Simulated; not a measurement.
Trial structure: PH4, start shape: tetrahedral.

```xyz
5

P      0.0000     0.0000     0.0000
H      0.0000     0.0000     1.4524
H      1.3694     0.0000    -0.4841
H     -0.6847     1.1859    -0.4841
H     -0.6847    -1.1859    -0.4841
```
Charge 0, spin multiplicity 2.

Does this structure survive relaxation with frozen-core CCSD(T)/def2-TZVP, unrestricted, and what comes out?

After 26 energy evaluations the energy has fallen by 40.1 kcal/mol and it ends as separated H3P + H (closest contact H2···H3 4.1 Å), SMILES P.[H]. Against the intended bonding: No longer counted as bonds: P1–H3 (1.45 → 4.57 Å). The end point (Cs): very flat minimum (lowest mode 8i cm⁻¹; its symmetry is not resolved).

Final geometry:
```xyz
5

P     -0.6615     0.0000    -0.4620
H     -0.0740     0.0000     0.8281
H      3.8911     0.0000    -0.0794
H     -1.5778     1.0335    -0.1433
H     -1.5778    -1.0335    -0.1433
```

Another start of this set ends 5.75 kcal/mol lower at this level (four-coordinate with largest angles of 171° and 100°; C2v). At the end point <S²> of the reference = 0.75. Which piece holds the spin is not read from the run. Distances between the pieces and their soft modes are only loosely converged. Bonds are judged by distance (1.2 times the sum of covalent radii, 1.32 for bridging hydrogen, 1.5 where pieces are held stiffly; atoms across a flat four-ring of two O, N, S or halogen bridges, and doubly bridged s-block atoms, are not joined).
